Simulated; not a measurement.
Results of a calculation; reference values are marked as such.
Question: The mendelevium ion Md2+, configuration [Rn] 5f13. Code: a radial shooting solver on a logarithmic mesh with Libxc functionals. Model: scalar-relativistic Kohn-Sham, PBEsol, spin-polarised, spherical densities, point nucleus; open shells are filled with parallel spins first (spin-orbit coupling, left out, can overturn this in heavy ions); hard spherical wall at 3 bohr. Some entries of the table are withheld. Estimate them.

| orbital | occ. | eigenvalue (hartree) | r(max) (bohr) | <r> (bohr) |
|---|---|---|---|---|
| 1s down | 1 | -5389.416 | 0.006743 | 0.01177 |
| 1s up | 1 | -5389.416 | 0.006743 | 0.01177 |
| 2s up | 1 | -1045.832 | 0.04144 | 0.04939 |
| 2s down | 1 | -1045.832 | 0.04144 | 0.04939 |
| 2p up | 3 | -834.1453 | 0.03660 | 0.04751 |
| 2p down | 3 | -834.1451 | 0.03660 | 0.04751 |
| 3s up | 1 | -271.7422 | 0.1182 | 0.1279 |
| 3s down | 1 | -271.7369 | 0.1182 | 0.1279 |
| 3p up | 3 | -214.2988 | 0.1237 | 0.1346 |
| 3p down | 3 | -214.2931 | 0.1237 | 0.1346 |
| 3d up | 5 | -172.0673 | 0.1016 | 0.1231 |
| 3d down | 5 | -172.0627 | 0.1016 | 0.1231 |
| 4s up | 1 | -72.94785 | 0.2623 | 0.2744 |
| 4s down | 1 | -72.94426 | 0.2623 | 0.2744 |
| 4p up | 3 | -54.29384 | 0.2855 | 0.3004 |
| 4p down | 3 | -54.29075 | 0.2856 | 0.3004 |
| 4d up | 5 | -38.20563 | 0.2880 | 0.3103 |
| 4d down | 5 | -38.20217 | 0.2880 | 0.3103 |
| 4f up | 7 | -22.03437 | 0.2458 | 0.2996 |
| 4f down | 7 | -22.02912 | 0.2458 | 0.2996 |
| 5s up | 1 | -17.00735 | 0.5323 | 0.5553 |
| 5s down | 1 | -16.99170 | 0.5322 | 0.5551 |
| 5p up | 3 | -11.01471 | 0.5984 | 0.6326 |
| 5p down | 3 | -10.99510 | 0.5982 | 0.6324 |
| 5d up | 5 | -5.48870 | 0.6666 | 0.7313 |
| 5d down | 5 | -5.46650 | 0.6664 | 0.7311 |
| 6s up | 1 | -2.63045 | 1.121 | 1.227 |
| 6s down | 1 | -2.61190 | 1.121 | 1.228 |
| 6p up | 3 | -1.25888 | 1.374 | 1.484 |
| 6p down | 3 | -1.24532 | 1.375 | 1.486 |
| 5f up | 7 | -0.50967 | 0.8080 | (1) |
| 5f down | 6 | -0.48859 | 0.8080 | (2) |
| 6d up | 0 | 0.02964 | 1.751 | 1.746 |
| 6d down | 0 | 0.03887 | 1.753 | 1.748 |
| 7s up | 0 | 0.47105 | 2.126 | 1.885 |
| 7s down | 0 | 0.47969 | 2.128 | 1.885 |
| 7p up | 0 | 1.43480 | 2.272 | 1.858 |
| 7p down | 0 | 1.44434 | 2.273 | 1.858 |

Answer: 
(1) 5f up <r> (bohr): 1.040
(2) 5f down <r> (bohr): 1.043

The calculation behind this took 0.48 s on one thread (processor not recorded).
